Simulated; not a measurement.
ClRb, charge +1, doublet, at a GFN2-xTB geometry (such geometries of metal compounds can be far from the true shape) (a state made from the parent by changing its charge; the spin is typed, not shown lowest) (core potentials on Rb).

Here is a job for the program.
Input:
```yaml
crystal:
  periodic: [false, false, false]
  atoms:
    - {symbol: Rb, position_ang: [-0.00000000, -0.00000000, -1.02590000]}
    - {symbol: Cl, position_ang: [0.00000000, 0.00000000, 2.23284117]}
basis:
  gaussian:
    orbitals: def2-SVPD
hamiltonian:
  xc: b3lyp5
total_charge: 1
magnetization: {spin_polarized: true, initial_magnetization: 1}
accuracy: high
```

Q: Estimate the total energy that B3LYP5/def2-SVPD run with an electronic-structure code returns for this input.

A: -483.8663 Eh

Q: Estimate the <S^2> that B3LYP5/def2-SVPD returns for this input.

A: 0.752

Q: What is the computed number of basis functions (B3LYP5/def2-SVPD)?

A: 54
